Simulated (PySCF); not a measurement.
**Computed structure and properties of Dy(OCH3)3**

System: Dy(OCH3)3 (singlet in the valence; each metal's 4f electrons, 9 of them, lie in its core potential, out of spins and levels); start: displaced along the imaginary mode (C3). Method: PySCF 2.14.0, RKS B3LYP, Dy lcecp-1-SVP with ECP55, O def2-SVP, C def2-SVP, H def2-SVP; non-relativistic Hamiltonian with scalar-relativistic core potentials where named; density fitting; no spin-orbit coupling.

Input of the relaxation:

```python
mol = gto.M(atom='''
Dy    -0.00000    -0.00000    -0.00324
O      2.06655     0.00321     0.00156
C      3.45417    -0.00121     0.00994
H      3.87201     0.30725    -0.99856
H      3.86479     0.72230     0.78123
H      3.86803    -1.03017     0.25000
O     -1.03605     1.78808     0.00156
C     -1.72604     2.99200     0.00994
H     -2.20209     3.19964    -0.99856
H     -2.55793     2.98586     0.78123
H     -1.04186     3.86490     0.25000
O     -1.03049    -1.79129     0.00156
C     -1.72813    -2.99079     0.00994
H     -1.66992    -3.50689    -0.99856
H     -1.30687    -3.70816     0.78123
H     -2.82617    -2.83473     0.25000''',
    basis={'Dy': 'lcecp-1-SVP', 'O': 'def2-SVP', 'C': 'def2-SVP', 'H': 'def2-SVP'},
    ecp={'Dy': 'lcecp-1-SVP'},
    charge=0, spin=0)
mf = dft.RKS(mol, xc='B3LYP')
mf.grids.atom_grid = (50, 194)  # f atoms: unpruned, at least (60, 302)
mf = mf.density_fit()  # fitting sets: Dy AutoAux, O def2-universal-JKFIT, C def2-universal-JKFIT, H def2-universal-JKFIT
mf.conv_tol = 1e-08; mf.max_cycle = 55
mf.kernel(dm0)  # dm0: converged density of the start geometry
# quasi-Newton relaxation in Cartesian coordinates to a largest gradient under 0.00045 Eh/bohr, steps kept in the point group
```

Run from Python with OMP_NUM_THREADS=4; the lines above give its settings. Where DIIS fails, smearing, a level shift and second-order steps follow.
It took 27 s on 4 threads of Arm Neoverse V1, with other jobs on the host, from the converged density of the start.

Course of the relaxation:

| step | energy above end (eV) | largest force component within the symmetry (eV/Å) |
| --- | --- | --- |
| 0 | 0.0939 | 0.723 |
| 1 | 0.0011 | 0.122 |
| 2 | 0.0000 | 0.033 |
| 3 | 0.0000 | 0.004 |

Relaxed geometry (C3):

```xyz
16

Dy    0.0000    0.0000   -0.0127
O     2.0665    0.0042   -0.0018
C     3.4541   -0.0007    0.0106
H     3.8756    0.2997   -0.9701
H     3.8637    0.7032    0.7634
H     3.8654   -1.0037    0.2452
O    -1.0368    1.7876   -0.0018
C    -1.7265    2.9917    0.0106
H    -2.1973    3.2065   -0.9701
H    -2.5408    2.9945    0.7634
H    -1.0635    3.8493    0.2452
O    -1.0297   -1.7917   -0.0018
C    -1.7276   -2.9910    0.0106
H    -1.6783   -3.5062   -0.9701
H    -1.3229   -3.6977    0.7634
H    -2.8019   -2.8457    0.2452
```

```json
{"contact": "Dy1–O2 (OCH3)", "Å": "2.067"}
{"contact": "Dy1–O7 (OCH3)", "Å": "2.067"}
{"contact": "Dy1–O12 (OCH3)", "Å": "2.067"}
```

On the finer grid (75, 302):

```
HOMO                                                          : -6.69 eV
LUMO                                                          : -1.82 eV
Dipole about the centre of mass                               : 0.07 D
Set of Mulliken populations of Dy1 outside the core potential : s 2.14, p 6.34, d 1.28, f 0.08
D3(BJ) dispersion energy (not in the energies)                : -0.467 eV
```

```csv
atom,Mulliken (e),Löwdin (e),spin (e)
Dy1,1.15,0.73,0.00
O2,-0.58,-0.33,0.00
C3,0.22,0.07,0.00
H4,-0.01,0.00,0.00
H5,-0.01,0.00,0.00
H6,-0.01,0.00,0.00
O7,-0.58,-0.33,0.00
C8,0.22,0.07,0.00
H9,-0.01,0.00,0.00
H10,-0.01,0.00,0.00
H11,-0.01,0.00,0.00
O12,-0.58,-0.33,0.00
C13,0.22,0.07,0.00
H14,-0.01,0.00,0.00
H15,-0.01,0.00,0.00
H16,-0.01,0.00,0.00
```

The 4f levels lie in the core potential and are missing. Their spin isn't counted.

On the grid (50, 194), as all that follows. Harmonic modes: 3 unstable but soft, so probably a saddle point, though modes this soft are near the noise (counted below −25 cm⁻¹); lowest -34 cm⁻¹ (negative: unstable), highest 3011 cm⁻¹, zero-point energy 3.300 eV.

Taking off one OCH3 (charge -1, singlet; the rest: singlet) in vacuum, both parts rigid, costs 10.04 eV; the small basis without counterpoise inflates it. Most of it is the attraction of opposite charges; other ways to part are cheaper, and one spin state was tried for the rest.

Rigid scan of OCH3 along the line from its metal:

(distance to O2 (Å), energy (eV)): (1.77, 1.349), (1.87, 0.512), (1.97, 0.110), (2.07, 0.000), (2.17, 0.082), (2.27, 0.288), (2.47, 0.890), (2.77, 1.921), (3.17, 3.161), (3.67, 4.273)

One start shape was tried, so this needn't be the lowest isomer.

An lcecp potential fixes the number of 4f electrons, so in runs with it no electron can move into or out of that shell.
